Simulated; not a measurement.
GaH2(iPr) (C₃H₉Ga). Charge 0, multiplicity 3. Geometry PBE0-D4/def2-SVP, that of the neutral singlet.

```tsv
atom	x (Å)	y (Å)	z (Å)
Ga1	-0.8106	0.0189	1.6956
H2	-1.1448	1.1215	2.7728
H3	-1.0873	-1.4999	2.0373
C4	-0.0152	0.4511	-0.0763
C5	-0.8103	-0.1900	-1.2114
C6	1.4465	0.0009	-0.1016
H7	-0.0440	1.5482	-0.1962
H8	-1.8515	0.1695	-1.2551
H9	-0.8458	-1.2884	-1.1144
H10	-0.3523	0.0307	-2.1928
H11	1.9131	0.2244	-1.0784
H12	2.0592	0.5006	0.6672
H13	1.5430	-1.0874	0.0533
```

At PBE0-D4/def2-TZVP a singlet of charge 0 lies 4.04 eV below the triplet at the same geometry.

Question: Estimate the α-spin orbital energies around the gap (eV) with PBE-D4/def2-TZVP, r2SCAN-D4/def2-TZVP, PBE0-D4/def2-TZVP.

Answer: 
```
orbital  PBE-D4/def2-TZVP  r2SCAN-D4/def2-TZVP  PBE0-D4/def2-TZVP
 HOMO−5            -10.14               -10.56             -11.66
 HOMO−4             -9.23                -9.61             -10.75
 HOMO−3             -9.20                -9.59             -10.73
 HOMO−2             -7.53                -7.98              -8.95
 HOMO−1             -7.04                -7.28              -8.21
   HOMO             -2.48                -2.73              -3.24
   LUMO             -0.48                -0.23               0.26
 LUMO+1              0.14                 0.67               0.97
 LUMO+2              0.84                 1.39               1.59
 LUMO+3              1.16                 1.71               1.93
 LUMO+4              1.26                 1.95               2.04
 LUMO+5              1.40                 2.05               2.21
 β HOMO             -6.67                -6.93              -7.75
 β LUMO             -6.44                -6.23              -5.63
```

Wall-clock times with 13 atoms in the input: PBE-D4/def2-TZVP single point, 4.2 s; PBE0-D4/def2-TZVP single point, 7.5 s; r2SCAN-D4/def2-TZVP single point, 10 s. They ran on 4 threads of Arm Neoverse V1. Launch command: `dft run in.yaml --threads 4 --pin off --events-out ev --progress --plain --max-ram 3916MiB`. Each time covers all that its run computed. The hosts were shared, so the times are rough. The program was a development build.
